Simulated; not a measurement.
The numbers below are computed, except where a source is named.
Question: Code: a radial shooting solver on a logarithmic mesh with Libxc functionals. Model: scalar-relativistic Kohn-Sham, exchange-only LDA, spin-polarised, spherical densities, finite nucleus; open shells are filled with parallel spins first (spin-orbit coupling, left out, can overturn this in heavy ions); Fermi nuclear charge, rms radius of each element as measured or else 0.836 A^(1/3) + 0.57 fm. Response by self-consistent Sternheimer equations with the Hartree and adiabatic exchange-only LDA kernel, the relativistic mass of each level held fixed and spin-orbit coupling left out. For heavy and open-shell atoms this level of theory can miss by tens of per cent. Estimate the static dipole polarisabilities of Rn+ ([Hg] 6p5) and Zn2+ ([Ar] 3d10) and the C6 coefficients of the three pairs.

Answer: alpha = 23.42 and 3.143 bohr^3; C6 = 241.8 (Rn+-Rn+), 42.98 (Rn+-Zn2+), 8.552 (Zn2+-Zn2+) hartree bohr^6.

Run times: of two timed runs behind this, the shorter needed 0.52 s of wall time and the longer 1.8 s, on one thread (processor not recorded).
